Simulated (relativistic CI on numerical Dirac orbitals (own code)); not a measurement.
## Cn LXXXIV: q coefficients and field-shift factors

Calculated at this level of theory: Dirac-Coulomb-Breit CI, separate exchange-only KLI orbitals for each configuration, derivatives by finite differences, unscaled Slater integrals, QED left out (own radial code, finite nucleus).

Configurations in the expansion (outside the closed core [Ar]): 3d¹⁰4s, 3d¹⁰4p, 3d¹⁰4d, 3d¹⁰4f, 3d¹⁰5s, 3d¹⁰5p, 3d¹⁰5d, 3d⁹4s². Levels of other configurations are missing.

With x = (α/α₀)² − 1 an excitation energy changes as ω = ω₀ + qx; K = 2q/ω₀ is the relative enhancement. Terms are leading LS components, so labels can repeat. The field-shift factor is F = δν/δ⟨r²⟩ for the transition from the lowest level.

Lowest level 3d¹⁰4s ²S1/2.

```
        Level  ω₀ (cm⁻¹)    q (cm⁻¹)  F (GHz/fm²)
3d¹⁰4p ²P°1/2    1723379      303200       -91800
3d¹⁰4p ²P°3/2    9632138   1.409e+07      -119000
 3d¹⁰4d ²D3/2   11953681   1.435e+07      -118000
 3d¹⁰4d ²D5/2   13371533   1.589e+07      -118000
3d¹⁰4f ²F°5/2   15703168   1.582e+07      -117000
3d¹⁰4f ²F°7/2   16159462   1.626e+07      -117000
 3d¹⁰5s ²S1/2   26439651   8.528e+06       -62000
3d¹⁰5p ²P°1/2   27281936   8.633e+06      -105000
3d¹⁰5p ²P°3/2   31057277   1.506e+07      -117000
 3d⁹4s² ²D5/2   31568515  -1.703e+07       124000
 3d¹⁰5d ²D3/2   32186432   1.518e+07      -117000
 3d¹⁰5d ²D5/2   32889169   1.595e+07      -117000
 3d⁹4s² ²D3/2   35379047  -1.306e+07       125000
```

At this charge energies of transitions that change n are usually good to better than 1 %, and those within a shell (Δn = 0) to a few per cent.

Question: Which transition from the lowest level has the largest |K|?

Answer: 3d¹⁰4p ²P°3/2 at 9632138 cm⁻¹, K = 2.93.
